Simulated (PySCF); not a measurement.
# Spinor energies of At⁷⁵⁺ (astatine, charge +75)

Start: [Ne]. Calculated with PySCF 2.14 in an uncontracted even-tempered set (16 s from 65 bohr⁻², ratio 2.4; 13 p from 85 bohr⁻², ratio 2.4; 5 d from 290 bohr⁻², ratio 2.6; 4 f from 440 bohr⁻², ratio 2.6): generalised Hartree-Fock with the X2C-1e Hamiltonian and a Gaussian nucleus; one run each with spin-orbit coupling (SO) switched off, then screened by Boettger's factors.

```csv
spinor shell,electrons,"ε, spin-free (eV)","ε, screened SO (eV)",weight of nominal j (screened SO),"rms radius, screened SO (bohr)"
1s1/2,2,-103683.3,-103647.8,1.000,0.0172
2s1/2,2,-24537.5,-24528.6,1.000,0.0683
2p1/2,2,-21973.6,-23932.3,1.000,0.0575
2p3/2,4,-21973.6,-21243.3,1.000,0.0657
```

```csv
quantity,spin-free,screened SO
E (hartree),-15080.51702,-15118.54315
M_J,0,0
⟨J²⟩,0.000,0.000
⟨L²⟩,0.000,0.065
⟨S²⟩,0.000,0.065
```

Breit and QED terms are absent; they matter most for the inner s and p1/2 levels.

Densities and radii are taken from the X2C orbitals without a picture-change correction, which distorts them close to the nucleus.

Without spin-orbit coupling the j labels of p, d and f shells carry no meaning; the spin-free column gives the mean over the occupied spinors of each nl shell.
